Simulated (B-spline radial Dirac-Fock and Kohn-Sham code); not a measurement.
Neutral astatine: differential elastic cross section for electrons at 143 keV

Model: relativistic (Dirac) partial waves in the static field of the Dirac-Fock atom with Furness-McCarthy exchange, without polarisation or absorption potentials. Program: a radial finite-basis atomic code.

```
θ (°)  dσ/dΩ (Å²/sr)  Sherman function
    0            256             0.000
   10         0.0545             0.001
   20        0.00471             0.010
   30        0.00113             0.023
   40       0.000431             0.023
   50       0.000215            -0.004
   60       0.000126            -0.056
   70       8.21e-05            -0.127
   80       5.72e-05            -0.208
   90       4.20e-05            -0.291
  100       3.21e-05            -0.367
  110       2.54e-05            -0.427
  120       2.07e-05            -0.463
  130       1.75e-05            -0.467
  140       1.52e-05            -0.436
  150       1.36e-05            -0.368
  160       1.26e-05            -0.267
  170       1.20e-05            -0.140
  180       1.18e-05             0.000
```

The total elastic cross section is 0.208 Å², the first transport cross section 0.000959 Å² and the second, weighted with (3/2) sin²θ, 0.00216 Å². The mean deflection is ⟨1 − cos θ⟩ = 0.00461, and 0.069 % of the collisions scatter beyond 90°.

Values without a named source are computed, but for edge energies of neutral atoms, which are taken from tables.
